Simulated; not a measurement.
Species: Pu XLIII. Configuration: [Kr] 4d10 4f6.

All-electron calculation, non-relativistic Kohn-Sham, LDA (Slater exchange, Perdew-Wang correlation), spin-unpolarised, spherical densities, point nucleus; relativity is left out, which matters for an element this heavy. Program: a radial shooting solver on a logarithmic mesh with Libxc functionals.

Energy parts (Ry):
total: -51926.5231
kinetic: 51916.5362
electron-nucleus: -116380.5759
Hartree: 13277.0953
exchange-correlation: -739.5788

Orbitals (lengths in bohr, moments of r in powers of bohr; r(max) is where P^2 peaks; r(90%) holds 90 % of the orbital's charge):
| orbital | occ. | eigenvalue (Ry) | <r^4> | r(90%) | r(max) | <r^2> |
|---|---|---|---|---|---|---|
| 1s | 2 | -7841.211 | 3.010e-07 | 0.0286 | 0.01069 | 0.0003458 |
| 2s | 2 | -1468.702 | 0.00004687 | 0.103 | 0.05778 | 0.005300 |
| 2p | 6 | -1426.361 | 0.00002900 | 0.0914 | 0.04468 | 0.003887 |
| 3s | 2 | -462.8863 | 0.001456 | 0.242 | 0.1556 | 0.03145 |
| 3p | 6 | -442.3097 | 0.001256 | 0.234 | 0.1456 | 0.02862 |
| 3d | 10 | -403.9103 | 0.0007934 | 0.209 | 0.1133 | 0.02158 |
| 4s | 2 | -197.0573 | 0.02285 | 0.478 | 0.3295 | 0.1283 |
| 4p | 6 | -187.4684 | 0.02262 | 0.478 | 0.3247 | 0.1266 |
| 4d | 10 | -169.8311 | 0.02127 | 0.473 | 0.3090 | 0.1202 |
| 4f | 6 | -146.4437 | 0.01632 | 0.446 | 0.2535 | 0.1011 |
| 5s | 0 | -108.4674 | 0.2048 | 0.820 | 0.6040 | 0.3919 |
| 5p | 0 | -103.9146 | 0.2141 | 0.831 | 0.6082 | 0.3991 |

The highest occupied level is 4f at -1992.5 eV. Summed over all electrons, <r^2> = 3.310 bohr^2, which gives a Langevin (diamagnetic) susceptibility term of -2.62 x 10^-6 cm^3/mol. For comparison, the ionisation energy in NIST's Atomic Spectra Database is 1990 eV (theoretical). In exact Kohn-Sham theory the highest level is minus the ionisation energy; the functional's error, spin-orbit coupling or QED terms that a run lacks, the filling of open shells and the uncertainty of a tabulated value can all part the two. The electron density at the nucleus is 5.988e+05 e/bohr^3. Virial ratio -V/T = 2.00019. The density falls to 0.001 e/bohr^3 at r = 0.96 bohr.

Beside tabulated values, note that spin-unpolarised runs miss the spin-polarisation part of the exchange energy of open shells.

Timing: the run behind this took 0.09 s of wall time on one thread (processor not recorded).
